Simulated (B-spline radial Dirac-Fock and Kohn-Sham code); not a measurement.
**Cross section and asymmetry of the 5d5/2 subshell of Db⁵⁺**

System: dubnium as Db⁵⁺, 1s2 2s2 2p6 3s2 3p6 3d10 4s2 4p6 4d10 4f14 5s2 5p6 5d10 5f14 6s2 6p6 (predicted ground configuration). The computed 5d5/2 threshold is 247.1 eV; without correlation, outer thresholds are uncertain by 1 to 2 eV.

Input file task.json (cfg lists n, l and occupation; rrms is the nuclear radius in fm):

```json
{"items": [{
  "Z": 105,
  "q": 5,
  "cfg": [[1, 0, 2], [2, 0, 2], [2, 1, 6], [3, 0, 2], [3, 1, 6], [3, 2, 10], [4, 0, 2], [4, 1, 6], [4, 2, 10], [4, 3, 14], [5, 0, 2], [5, 1, 6], [5, 2, 10], [5, 3, 14], [6, 0, 2], [6, 1, 6]],
  "A": 268,
  "rrms": 5.9599,
  "do": ["binding", "quiet", "photo", "scan"],
  "hv": [21.22, 400, 600, 1260.0, 1340.0, 1970.0, 2984.4, 8047.8, 9251.7, 15000, 17200.0, 30000, 35300.0, 77400.0, 81000.0, 115000.0]
}]}
```

Command: `python xray_run.py task.json out`

The computed values come from a radial finite-basis atomic code: the independent-particle Dirac-Slater model, thresholds from Dirac-Fock. Interchannel coupling and autoionising resonances are not included, so magnitudes near threshold are approximate.

| kinetic energy (eV) | σ (Mb) | β |
| --- | --- | --- |
| 1.5 | 0.471 | 0.70 |
| 1.9 | 0.468 | 0.75 |
| 2.3 | 0.464 | 0.79 |
| 2.9 | 0.460 | 0.84 |
| 3.7 | 0.454 | 0.89 |
| 4.6 | 0.448 | 0.95 |
| 5.7 | 0.439 | 1.01 |
| 7.2 | 0.429 | 1.07 |
| 9.0 | 0.416 | 1.13 |
| 11.2 | 0.401 | 1.18 |
| 14.0 | 0.381 | 1.22 |
| 17.5 | 0.360 | 1.24 |
| 21.9 | 0.339 | 1.24 |
| 27.4 | 0.314 | 1.19 |
| 34.2 | 0.287 | 1.10 |
| 42.8 | 0.259 | 0.92 |
| 53.5 | 0.232 | 0.66 |
| 66.9 | 0.207 | 0.32 |
| 83.7 | 0.187 | -0.08 |
| 104.7 | 0.173 | -0.45 |
| 130.9 | 0.166 | -0.70 |
| 163.6 | 0.164 | -0.76 |
| 204.6 | 0.167 | -0.65 |
| 255.8 | 0.170 | -0.42 |
| 319.9 | 0.170 | -0.15 |
| 400.0 | 0.166 | 0.13 |

The cross section has a minimum of 0.16 Mb near 164 eV kinetic energy, a Cooper minimum, where a dipole matrix element changes sign; it needs a radial node in the bound orbital. It is largest at the lowest energy, 0.471 Mb. β ranges from -0.76 (at 163.6 eV) to 1.24.
